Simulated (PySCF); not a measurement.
# Spinor energies of Bh⁹⁰⁺ (bohrium, charge +90)

Start: [Ne] 3s2 3p5; 3p1/2 filled at m_j = +1/2; 3p3/2 filled at m_j = -3/2, -1/2, +1/2, +3/2. Calculated with PySCF 2.14 in an even-tempered Gaussian basis (17 s from 42 bohr⁻², ratio 2.4; 15 p from 54 bohr⁻², ratio 2.4; 4 d from 180 bohr⁻², ratio 2.6; 4 f from 280 bohr⁻², ratio 2.6): generalised Hartree-Fock with the X2C-1e Hamiltonian and a Gaussian nucleus; one run each with spin-orbit coupling (SO) screened by Boettger's factors, then bare. This is a chosen level, not necessarily the ground level.

```json
{"spinor shell": "1s1/2", "electrons": "2", "ε, screened SO (eV)": "-179049.2", "ε, bare SO (eV)": "-179040.8", "weight of nominal j (bare SO)": "1.000", "rms radius, bare SO (bohr)": "0.0118"}
{"spinor shell": "2s1/2", "electrons": "2", "ε, screened SO (eV)": "-42802.9", "ε, bare SO (eV)": "-42800.8", "weight of nominal j (bare SO)": "1.000", "rms radius, bare SO (bohr)": "0.0479"}
{"spinor shell": "2p1/2", "electrons": "2", "ε, screened SO (eV)": "-41833.9", "ε, bare SO (eV)": "-42024.7", "weight of nominal j (bare SO)": "1.000", "rms radius, bare SO (bohr)": "0.0392"}
{"spinor shell": "3s1/2", "electrons": "2", "ε, screened SO (eV)": "-16813.5", "ε, bare SO (eV)": "-16813.0", "weight of nominal j (bare SO)": "1.000", "rms radius, bare SO (bohr)": "0.118"}
{"spinor shell": "3p1/2", "electrons": "1", "ε, screened SO (eV)": "-16451.3", "ε, bare SO (eV)": "-16500.9", "weight of nominal j (bare SO)": "1.000", "rms radius, bare SO (bohr)": "0.110"}
{"spinor shell": "3p3/2", "electrons": "4", "ε, screened SO (eV)": "-14132.0", "ε, bare SO (eV)": "-14122.5", "weight of nominal j (bare SO)": "1.000", "rms radius, bare SO (bohr)": "0.130"}
```

(1) Where does 2p3/2 lie, and what is the 2p spin-orbit splitting (bare SO)?

```
   quantity   screened SO       bare SO
E (hartree)  -30255.30309  -30265.13515
        M_J           1/2           1/2
       ⟨J²⟩         0.750         0.750
       ⟨L²⟩         2.243         2.255
       ⟨S²⟩         0.993         1.004
```

Each row is a mean over spinors that exchange with the open shell spreads, by up to 44.463 eV (2p1/2).

Breit and QED terms are absent; they matter most for the inner s and p1/2 levels.

Densities and radii are taken from the X2C orbitals without a picture-change correction, which distorts them close to the nucleus.

Answers

(1) At -33314.5 eV, 8710.2 eV above 2p1/2.
